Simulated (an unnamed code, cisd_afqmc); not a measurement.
System: CH₂F, charge 0, doublet. CH2F (SMILES [CH2]F, doublet).
wB97X-D3(BJ)/def2-SVP geometry:
```
C
F 1 1.3316
H 1 1.0946 2 115.19
H 1 1.0946 3 123.40 2 150.86
```
Charge 0, spin multiplicity 2.

Total energies in cc-pVTZ, 13 correlated electrons, 2 frozen orbitals. UHF or UKS for unpaired electrons; spin-orbit terms are left out. Cores are frozen in correlated methods. No relativity. AFQMC is phaseless with a CISD trial state; ± is one standard error, without the phaseless bias. Outlying blocks are dropped, and bars are widened where a walk drifts. Over all cases where full CI ran beside it in this data, AFQMC minus full CI had a median of +0.1 mEh and passed +0.4 mEh in a tenth of the cases.

```json
[
 {"method": "HF", "program": "unnamed code", "energy (Eh)": "-138.46058", "minus AFQMC/CISD (mEh)": "426.9 ± 0.2"},
 {"method": "MP2", "program": "unnamed code", "energy (Eh)": "-138.85855", "minus AFQMC/CISD (mEh)": "29.0 ± 0.2"},
 {"method": "CCSD", "program": "unnamed code", "energy (Eh)": "-138.87450", "minus AFQMC/CISD (mEh)": "13.0 ± 0.2"},
 {"method": "CCSD(T)", "program": "unnamed code", "energy (Eh)": "-138.88693", "minus AFQMC/CISD (mEh)": "0.6 ± 0.2"},
 {"method": "AFQMC/CISD", "program": "cisd_afqmc", "energy (Eh)": "-138.8875 ± 0.0002", "minus AFQMC/CISD (mEh)": "0.0"}
]
```

The unnamed code is a first-principles code.
